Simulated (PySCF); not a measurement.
These 5 structures share the formula C4H5F3. Computed with PBE0-D3(BJ)/def2-SVP geometry optimisation, gas phase (PySCF 2.14.0). Energies are electronic, without zero-point or thermal terms, for one conformer each. No frequencies were run at this level. Point groups hold within 0.08 Å.

Question: Order them by energy at this level, lowest first, and give relative energies in kcal/mol.
A. 1,1,2-trifluoro-2-methylcyclopropane, `C[C@]1(F)CC1(F)F`
B. `[CH2:1]=[CH:2][CH2:3][C:4]([F:5])([F:6])[F:7]` with C1–C2–C3–C4 124°
C. `FC(F)(F)C1CC1`
D. `[F:1]/[CH:2]=[CH:3]/[CH2:4][CH:5]([F:6])[F:7]` with C2–C3–C4–C5 -120°, C3–C4–C5–F6 -60°
E. `[CH3:1][CH2:2][C:3]([F:4])=[C:5]([F:6])[F:7]` with C1–C2–C3–F4 58°

Answer: C (0.0), B (0.7), D (15.6), E (21.3), A (22.0).

Neighbours under 2.5 kcal/mol apart (FC(F)(F)C1CC1 and C=CCC(F)(F)F; CCC(F)=C(F)F and C[C@]1(F)CC1(F)F) can change places with a better method, another conformer or zero-point energy.

```
          SMILES      E (Eh)  E rel (kcal/mol)  dipole (D)  point group     A, B, C (MHz)
   FC(F)(F)C1CC1  -454.15461               0.0        2.32           Cs  4466, 2155, 2029
    C=CCC(F)(F)F  -454.15349               0.7        2.07           C1  5005, 1656, 1634
    F/C=C/CC(F)F  -454.12971              15.6        2.75           C1  5550, 1220, 1178
    CCC(F)=C(F)F  -454.12072              21.3        1.80           C1  4238, 1843, 1381
C[C@]1(F)CC1(F)F  -454.11955              22.0        2.24           C1  3668, 2546, 1966
```

Time and hardware: 5 timed runs behind this (PBE0-D3(BJ)/def2-SVP geometry optimisation; inputs of 12 atoms) took 35 to 95 s of wall time each (median 44 s), on one thread of various Arm Neoverse processors (where recorded). Some hosts were shared, so the times are rough.
